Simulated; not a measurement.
`F[Si](F)(F)I` + `F[Si](F)(F)S` → `F[Si](F)(F)S[Si](F)(F)F` + HI at 400 K and 1 bar (ligand exchange at the Si–I bond).

Gas-phase electronic energies from the program, PBE0-D4/def2-TZVP geometries. CBS: MP2 limit from def2 TZ/QZ plus the TZ coupled-cluster correction, frozen cores. def2 core potentials past Kr. For I outer-core shells are correlated without core-valence functions, which leaves a few kJ/mol of doubt a bond. Each species was taken in one conformer, which may not be the lowest.

```json
{"species": "`F[Si](F)(F)I`", "CCSD(T)/CBS energy (Eh)": "-886.14639", "H − E (kJ/mol)": "53.4", "S (J/(mol·K))": "353.6"}
{"species": "`F[Si](F)(F)S`", "CCSD(T)/CBS energy (Eh)": "-987.07717", "H − E (kJ/mol)": "78.8", "S (J/(mol·K))": "359.6"}
{"species": "`F[Si](F)(F)S[Si](F)(F)F`", "CCSD(T)/CBS energy (Eh)": "-1575.17999", "H − E (kJ/mol)": "105.0", "S (J/(mol·K))": "483.4"}
{"species": "HI", "CCSD(T)/CBS energy (Eh)": "-298.03592", "H − E (kJ/mol)": "25.7", "S (J/(mol·K))": "215.0"}
```

H − E and S are ideal-gas, rigid-rotor, harmonic terms from PBE0-D4/def2-TZVP, for one conformer and one mirror image of each species. 1 Eh = 2625.50 kJ/mol, R = 8.31446 J/(mol·K).

Q: By hand: ΔE, ΔH, ΔS and ΔG.

A: ΔE = (-1575.17999) + (-298.03592) − (-886.14639) − (-987.07717) = 0.00765 Eh = 20.1 kJ/mol. Δ(H − E) = 105.0 + 25.7 − 53.4 − 78.8 = -1.5, so ΔH = 18.6 kJ/mol. ΔS = 483.4 + 215.0 − 353.6 − 359.6 = -14.8 J/(mol·K). ΔG = 18.6 − 400 × (-14.8)/1000 = 24.5 kJ/mol.

Q: By hand: the equilibrium constant, and the temperature at which ΔG would vanish if ΔH and ΔS stayed fixed.

A: log₁₀ K = −ΔG/(RT ln 10) = -3.2. ΔH and −TΔS have one sign here, so there is no such temperature.

The number of gas molecules stays the same, so ΔS is small and ΔH decides. A doubt of 5 kJ/mol in ΔE shifts log₁₀ K by 0.7 here. Other conformers and mirror images would add mixing entropy, several J/(mol·K) or more a flexible species. Modes under 60 cm⁻¹, often nearly free rotors, make the harmonic entropy too high. These are equilibria of isolated gas molecules and say nothing of rates. Largest T1 diagnostic: 0.012 (customary marks: 0.02 for closed shells, 0.045 for open ones).

Wall-clock times of runs on species here (2 to 9 atoms): PBE0-D4/def2-TZVP relaxation (4 runs), 2 to 63 s each on 2 to 3 threads, plus one NVIDIA H100 GPU for one of the runs; PBE0-D4/def2-TZVP vibrational analysis (4 runs), 3.6 s to 1.7 min each on 2 to 3 threads, plus one NVIDIA H100 GPU for one of the runs. The processor wasn't recorded. Some GPUs were shared, so the times are rough. The program was a development build.
